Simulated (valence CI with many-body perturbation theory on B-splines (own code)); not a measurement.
Values are calculated unless marked as measured or tabulated.
No XCVI: magnetic and hyperfine properties of the levels

Method: configuration interaction combined with many-body perturbation theory (CI+MBPT): five valence electrons over a frozen Dirac-Fock core [He], a basis of 9 s, 9 p, 8 d, 6 f, 3 g, 1 h functions for each j, with the one-electron correlation potential Σ1, the two-electron term Σ2, the three-electron term Σ3, Breit, model QED; selected CI, second order for the rest (own B-spline code, finite nucleus).

No measured spectrum was set against this ion. As an estimate, large intervals hold to a few tenths of a per cent, small ones and those within an open d or f shell to about a per cent. Among the levels kept, up to 1500 cm⁻¹ of a level comes from second order outside the variational space, and about a tenth of that is noise between levels of different J, which matters for small intervals.

A/g_I is the dipole constant over the nuclear g factor μ/I (μ in nuclear magnetons, uniformly magnetised nucleus), B/Q the quadrupole constant per barn. Both hold the static response of the core; the bare values leave it out. Large factors of s and p1/2 electrons are usually good to 5 to 10 %; those of open d and f shells near neutrality can be off by tens of per cent, and small factors of p3/2, d and f electrons come from cancelling terms and can be off by a factor of two or in sign, in half-filled shells by more. B is blank for J = 1/2, where it vanishes, and for nearly pure S terms. Energies count from the lowest level.

Levels are named by their leading jj configuration (3d3/2^4 stands for four electrons in 3d with j = 3/2), which in mixed levels can hold well under half, so a name can repeat and another be missing. Letters in brackets count levels of one name in rising energy.

```csv
Level,E (eV),g,A/g_I (MHz),A/g_I bare,B/Q (MHz/b),B/Q bare
(2s^2 2p1/2^2 2p3/2) J=3/2,0,1.267,2410000,2450000,5090000,5090000
(2s^2 2p1/2 2p3/2^2) J=3/2,6676,1.404,-6890000,-6810000,124000,124000
(2s^2 2p1/2 2p3/2^2) J=5/2,6693,1.122,1.17e+07,1.18e+07,-6310,-6320
(2s^2 2p1/2 2p3/2^2) J=1/2,6789,0.556,4.90e+07,4.89e+07,,
(2s 2p1/2^2 2p3/2^2) J=5/2,7265,1.394,2.82e+07,2.80e+07,294000,295000
(2s 2p1/2^2 2p3/2^2) J=1/2,7438,1.909,1.31e+08,1.30e+08,,
(2s 2p1/2^2 2p3/2^2) J=3/2,7440,1.137,-2.35e+07,-2.31e+07,-250000,-250000
(2s^2 2p3/2^3) J=3/2,13500,1.259,2450000,2490000,-5240000,-5240000
(2s 2p1/2 2p3/2^3) J=3/2 [a],14001,1.565,2.79e+07,2.77e+07,-4000000,-4000000
(2s 2p1/2 2p3/2^3) J=5/2,14042,1.245,3.77e+07,3.74e+07,-5460000,-5460000
(2s 2p1/2 2p3/2^3) J=1/2,14167,1.299,-5.64e+07,-5.58e+07,,
(2s 2p1/2 2p3/2^3) J=3/2 [b],14167,0.951,357000,542000,-1950000,-1950000
(2p1/2^2 2p3/2^3) J=3/2,14819,1.263,2310000,2420000,-5140000,-5140000
(2s^2 2p1/2^2 3s) J=1/2,16281,1.961,3.80e+07,3.77e+07,,
(2s^2 2p1/2^2 3p1/2) J=1/2,16460,0.620,1.50e+07,1.50e+07,,
(2s^2 2p1/2^2 3p3/2) J=3/2,18445,1.304,748000,768000,1660000,1660000
(2s^2 2p1/2^2 3d3/2) J=3/2,18575,0.768,426000,426000,305000,307000
(2s^2 2p1/2^2 3d5/2) J=5/2,19017,1.172,141000,141000,292000,294000
(2s 2p3/2^4) J=1/2,20905,1.873,1.33e+08,1.31e+08,,
(2p1/2 2p3/2^4) J=1/2,21558,0.556,4.93e+07,4.92e+07,,
(2s^2 2p1/2 2p3/2 3s) J=3/2 [a],23000,1.623,4530000,4500000,3360000,3370000
(2s^2 2p1/2 2p3/2 3s) J=5/2,23014,1.262,1.89e+07,1.89e+07,5070000,5080000
(2s^2 2p1/2 2p3/2 3s) J=1/2,23015,1.265,-2.50e+07,-2.48e+07,,
(2s^2 2p1/2 2p3/2 3s) J=3/2 [b],23027,0.903,1.14e+07,1.14e+07,2850000,2850000
(2s^2 2p1/2 2p3/2 3p1/2) J=1/2,23172,1.708,-1.73e+07,-1.72e+07,,
(2s^2 2p1/2 2p3/2 3p1/2) J=3/2 [a],23177,1.086,9040000,9060000,1010000,1010000
(2s^2 2p1/2 2p3/2 3p1/2) J=5/2,23185,0.996,1.43e+07,1.43e+07,5050000,5060000
(2s^2 2p1/2 2p3/2 3p1/2) J=3/2 [b],23274,1.262,3830000,3870000,5130000,5140000
(2s 2p1/2^2 2p3/2 3s) J=5/2,23529,1.536,3.54e+07,3.52e+07,5130000,5140000
(2s 2p1/2^2 2p3/2 3s) J=3/2 [a],23579,1.365,3.95e+07,3.92e+07,2650000,2660000
(2s 2p1/2^2 2p3/2 3s) J=1/2,23685,0.810,-5.27e+07,-5.20e+07,,
(2s 2p1/2^2 2p3/2 3s) J=3/2 [b],23704,1.344,-1.28e+07,-1.26e+07,3690000,3700000
(2s 2p1/2^2 2p3/2 3p1/2) J=5/2,23719,1.270,3.08e+07,3.06e+07,5080000,5090000
(2s 2p1/2^2 2p3/2 3p1/2) J=3/2 [a],23724,1.593,3.92e+07,3.88e+07,3530000,3530000
(2s 2p1/2^2 2p3/2 3p1/2) J=1/2,23861,1.256,-4.48e+07,-4.42e+07,,
(2s 2p1/2^2 2p3/2 3p1/2) J=3/2 [b],23862,0.938,-1.54e+07,-1.52e+07,2780000,2780000
(2s^2 2p1/2^2 4s) J=1/2,24062,1.976,1.52e+07,1.51e+07,,
(2s^2 2p1/2^2 4p1/2) J=1/2,24132,0.641,6160000,6150000,,
(2s^2 2p1/2^2 4p3/2) J=3/2,24952,1.317,322000,330000,722000,723000
(2s^2 2p1/2^2 4d3/2) J=3/2,25002,0.782,185000,185000,142000,143000
```

The run behind this took 2.4 min of wall time on one thread of Arm Neoverse V2. The host was shared with other jobs.
